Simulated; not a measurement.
The numbers below are computed, except where a source is named.
Problem. Coulomb parameter of the 3d shell of neutral chromium in the model configuration [Ar] 3d3 4s1 4p2, as a second difference U = [E(n + 0.25) + E(n - 0.25) - 2 E(n)] / (0.25)^2 with all orbitals relaxed. "Bare": the charge of the atom changes with n. "Screened": the 4p shell takes up the change at fixed total charge, which measures U(3d,3d) + U(4p,4p) - 2 U(3d,4p). Level of theory: scalar-relativistic Kohn-Sham, SCAN, spin-unpolarised, spherical densities, finite nucleus; meta-GGA in the generalised Kohn-Sham scheme; Fermi nuclear charge, rms radius 3.6452 fm (a radial shooting solver on a logarithmic mesh with Libxc functionals). Estimate both.

Solution. U(bare) = 12.623 eV, U(screened by 4p) = 5.164 eV, against the Slater integral F0(3d,3d) = 21.581 eV with frozen orbitals. The step up makes a negative ion, whose loosely bound charge lowers the bare value.

Timing: 5 timed runs behind this took 0.08 to 0.09 s of wall time each (median 0.09 s), on one thread (processor not recorded).
